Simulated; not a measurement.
Reactions of C2H4ClFSi, SMILES `FC(Cl)=C[SiH3]`.

Gas-phase electronic energies from the program, PBE0-D4/def2-TZVP geometries. CCSD(T)/CBS adds triple-zeta CCSD(T) − MP2 to the extrapolated MP2 energy (def2 sets, frozen cores). This one scheme is used for every species. Double bonds are as drawn, so ΔE can hold a change between cis and trans. For Br, Se outer-core shells are correlated without core-valence functions, which leaves a few kJ/mol of doubt a bond. Scalar relativity is left out up to krypton. One conformer a species, not always the lowest.

Problem. Order these by ΔE at CCSD(T)/CBS, lowest first. (An estimate is asked.)
A. `F/C(Cl)=C\[SiH3]` + `N[SiH](F)Br` → `F[SiH](Br)N[SiH3]` + `C=C(F)Cl`
B. `F/C(Cl)=C\[SiH3]` + `B[Si](O)(F)Cl` → `B[Si](F)(Cl)O[SiH3]` + `C=C(F)Cl`
C. `F/C(Cl)=C\[SiH3]` + `OCBF` → `OCB[SiH3]` + `F/C=C(\F)Cl`
D. `F/C(Cl)=C\[SiH3]` + `BC(B)(C)F` → `BC(C)(F)[SiH3]` + `B/C=C(\F)Cl`
E. `F/C(Cl)=C\[SiH3]` + `N=C=C(F)[SeH]` → `N=C=C([SiH3])[SeH]` + `F/C=C(\F)Cl`
F. `F/C(Cl)=C\[SiH3]` + `OCS` → `[SiH3]OCS` + `C=C(F)Cl`
G. `F/C(Cl)=C\[SiH3]` + `CO[SiH2]CF` → `CO[SiH2]C[SiH3]` + `F/C=C(\F)Cl`

Solution. B (-23.1 kcal/mol), F (-19.4 kcal/mol), A (-11.4 kcal/mol), E (-8.0 kcal/mol), D (-4.6 kcal/mol), G (-1.6 kcal/mol), C (+67.3 kcal/mol).

Largest T1 diagnostic: 0.013, for `N=C=C(F)[SeH]`.

Wall times of runs on species here: PBE0-D4/def2-TZVP vibrational analysis (10 runs), 32 s to 3.4 min each. They ran on 2 to 4 threads of various AMD EPYC, Arm Neoverse and Intel Xeon processors (where recorded). Some shared hosts; development build.
